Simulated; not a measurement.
Single points on Yb(fmdH)3 (C₃H₉N₆Yb).

```yaml
crystal:
  periodic: [false, false, false]
  atoms:
    - {symbol: Yb, position_ang: [-0.131956, 0.132165, 0.000533]}
    - {symbol: N, position_ang: [0.681875, -0.373326, 2.153105]}
    - {symbol: C, position_ang: [1.943532, -0.167323, 1.770472]}
    - {symbol: N, position_ang: [2.142863, 0.451011, 0.609532]}
    - {symbol: H, position_ang: [0.595627, -0.901179, 3.024744]}
    - {symbol: H, position_ang: [2.802524, -0.517404, 2.396902]}
    - {symbol: H, position_ang: [3.126052, 0.507952, 0.333779]}
    - {symbol: N, position_ang: [-2.359501, 0.836472, 0.374375]}
    - {symbol: C, position_ang: [-2.087599, 2.084664, -0.003959]}
    - {symbol: N, position_ang: [-0.838755, 2.358213, -0.378888]}
    - {symbol: H, position_ang: [-3.339306, 0.677828, 0.618922]}
    - {symbol: H, position_ang: [-2.879897, 2.875000, -0.006817]}
    - {symbol: H, position_ang: [-0.681717, 3.337427, -0.626823]}
    - {symbol: N, position_ang: [-0.446885, -2.144080, -0.605800]}
    - {symbol: C, position_ang: [0.171832, -1.945115, -1.766588]}
    - {symbol: N, position_ang: [0.375972, -0.683568, -2.150642]}
    - {symbol: H, position_ang: [-0.502372, -3.127024, -0.328880]}
    - {symbol: H, position_ang: [0.523619, -2.804267, -2.391836]}
    - {symbol: H, position_ang: [0.904093, -0.597465, -3.022130]}
basis:
  gaussian: {orbitals: def2-TZVP, initial_orbitals: start.molden}
magnetization: {spin_polarized: true, initial_magnetization: 1}
hamiltonian: {xc: {name: B3LYP}, dispersion: d4}
scf: {omitted_lower_state_checks: [starts]}
output: {orbitals: {seedname: orbitals}}
```

The file start.molden holds the orbitals of an earlier run on this structure, at another level or in another basis.

```sh
$ dft run in.yaml --threads 4 --pin off --events-out ev --progress --plain --max-ram 6963MiB
```

Output, abridged:

```
Functional definition: B3LYP
2647 factors; their error is unknown
the host lacks memory for fits, so the integrals are decomposed
2846 factors; integrals over basis functions are off by at most 1.4e-3 eV
mean field evaluation 1: about -43754.9162 eV, gradient 8.0e0 eV
mean field evaluation 2: about -43755.0675 eV, gradient 1.8e-1 eV
mean field evaluation 4: about -43755.1974 eV, gradient 4.0e-2 eV
mean field evaluation 8: about -43755.1974 eV, gradient 1.9e-5 eV
mean field -43755.19742113 eV, -1607.9738468885 hartree, gradient 8.3e-6 eV, S^2 0.750651; 0 other end points of the search recorded, 0 dependent functions left out
reference -43755.19782749 eV, -1607.9738618221 hartree; 56, 55 occupied and 373, 374 virtual orbitals, 2846 factors
Total energy: -43755.96522545 eV, -1608.0020631767 hartree
Checks for a lower state left out: starts
```

Run time 2.5 min (4 threads of Arm Neoverse V1 on a shared host), peak host memory 3.4 GiB.

As the first input, with `gaussian: {orbitals: def2-SVP, initial_orbitals: start.molden}`, `hamiltonian: {xc: pbe, dispersion: d4}` (abridged; 17 s):

```
Functional definition: PBE
mean field evaluation 16: about -43731.2826 eV, gradient 8.1e-6 eV
mean field -43731.28256656 eV, -1607.0949921931 hartree, gradient 6.8e-6 eV, S^2 0.750934
Total energy: -43731.76944413 eV, -1607.1128846137 hartree
Checks for a lower state left out: starts
```

The first input with `hamiltonian: {xc: pbe, dispersion: d4}` (abridged; 39 s):

```
Functional definition: PBE
mean field evaluation 16: about -43747.2404 eV, gradient 6.2e-6 eV
mean field -43747.24035791 eV, -1607.6814302087 hartree, gradient 6.2e-6 eV, S^2 0.750950
Total energy: -43747.72721111 eV, -1607.6993217339 hartree
Checks for a lower state left out: starts
```

The first input with `hamiltonian: {xc: r2scan, dispersion: d4}`, `output: {forces: true, orbitals: {seedname: orbitals}}` (abridged; 5.3 min):

```
Functional definition: r2SCAN
mean field evaluation 16: about -43733.0305 eV, gradient 3.4e-5 eV
mean field -43733.03048866 eV, -1607.1592271454 hartree, gradient 3.3e-7 eV, S^2 0.751224
Total energy: -43733.16985070 eV, -1607.1643486061 hartree
Atom 0 force     0.095507    -0.095996    -0.000579 eV/Å
Atom 1 force     0.362929    -0.063856     0.034634 eV/Å
Atom 2 force     0.047819    -0.057284     0.052695 eV/Å
Atom 3 force     0.107668    -0.253650     0.252598 eV/Å
Atom 4 force     0.053331     0.298599    -0.495173 eV/Å
Atom 5 force    -0.447118     0.178860    -0.325760 eV/Å
Atom 6 force    -0.552623    -0.029548     0.159671 eV/Å
Atom 7 force    -0.100771     0.313014    -0.097663 eV/Å
Atom 8 force    -0.053834     0.053943    -0.000625 eV/Å
Atom 9 force    -0.314050     0.099678     0.095975 eV/Å
Atom 10 force     0.557158     0.095450    -0.133558 eV/Å
Atom 11 force     0.412038    -0.410945     0.001522 eV/Å
Atom 12 force    -0.094508    -0.556934     0.135512 eV/Å
Atom 13 force     0.254463    -0.106687    -0.252702 eV/Å
Atom 14 force     0.056451    -0.047891    -0.052849 eV/Å
Atom 15 force     0.064875    -0.362870    -0.033615 eV/Å
Atom 16 force     0.028846     0.552517    -0.160365 eV/Å
Atom 17 force    -0.179485     0.447043     0.325163 eV/Å
Atom 18 force    -0.298696    -0.053444     0.495118 eV/Å
Dipole moment:     0.166693    -0.166550    -0.000471 e Å
Checks for a lower state left out: starts
```

As the first input, with `hamiltonian: {xc: {name: BHLYP}, dispersion: d4}`, `output: {forces: true, orbitals: {seedname: orbitals}}` (abridged; 8.8 min):

```
Functional definition: BHLYP
the host lacks memory for fits, so the integrals are decomposed
mean field evaluation 16: about -43726.8449 eV, gradient 1.4e-5 eV
mean field -43726.84492430 eV, -1606.9319118481 hartree, gradient 1.0e-8 eV, S^2 0.750642
Total energy: -43727.47696922 eV, -1606.9551390705 hartree
Atom 0 force     0.061308    -0.062028    -0.000545 eV/Å
Atom 1 force     1.183131    -0.232164     0.204815 eV/Å
Atom 2 force    -0.277733     0.132508    -0.129288 eV/Å
Atom 3 force     0.455690    -0.743845     0.833643 eV/Å
Atom 4 force     0.049070     0.579191    -0.912875 eV/Å
Atom 5 force    -0.791049     0.318700    -0.572447 eV/Å
Atom 6 force    -1.038890    -0.006891     0.280853 eV/Å
Atom 7 force    -0.419617     1.054632    -0.269778 eV/Å
Atom 8 force     0.232751    -0.231679     0.000524 eV/Å
Atom 9 force    -1.057357     0.417071     0.263849 eV/Å
Atom 10 force     1.052147     0.131331    -0.230049 eV/Å
Atom 11 force     0.727649    -0.725732     0.002683 eV/Å
Atom 12 force    -0.129412    -1.051611     0.233954 eV/Å
Atom 13 force     0.745648    -0.454200    -0.833234 eV/Å
Atom 14 force    -0.134156     0.277190     0.128483 eV/Å
Atom 15 force     0.234695    -1.182882    -0.202543 eV/Å
Atom 16 force     0.005554     1.038549    -0.282118 eV/Å
Atom 17 force    -0.319999     0.791052     0.571413 eV/Å
Atom 18 force    -0.579430    -0.049192     0.912660 eV/Å
Dipole moment:     0.185023    -0.185036    -0.000669 e Å
Checks for a lower state left out: starts
```

The first input with `gaussian: {orbitals: def2-SVP, initial_orbitals: start.molden}`, `hamiltonian: {xc: pbe0, dispersion: d4}` (abridged; 72 s):

```
Functional definition: PBE0
mean field -43721.63329097 eV, -1606.7403878557 hartree, gradient 3.5e-6 eV, S^2 0.750584
Total energy: -43722.05545266 eV, -1606.7559020115 hartree
Checks for a lower state left out: starts
```

First input, but with `hamiltonian: {xc: pbe0, dispersion: d4}` (abridged; 2.6 min):

```
Functional definition: PBE0
the host lacks memory for fits, so the integrals are decomposed
mean field -43737.32712044 eV, -1607.3171254509 hartree, gradient 4.4e-6 eV, S^2 0.750616
Total energy: -43737.74926236 eV, -1607.3326388804 hartree
Checks for a lower state left out: starts
```

Geometry: PBE-D4/def2-SVP.

In the def2 sets Yb takes a core potential; there is no spin–orbit coupling. B3LYP takes the VWN-RPA correlation. With an open 4f shell the SCF may have ended on a state above the lowest.
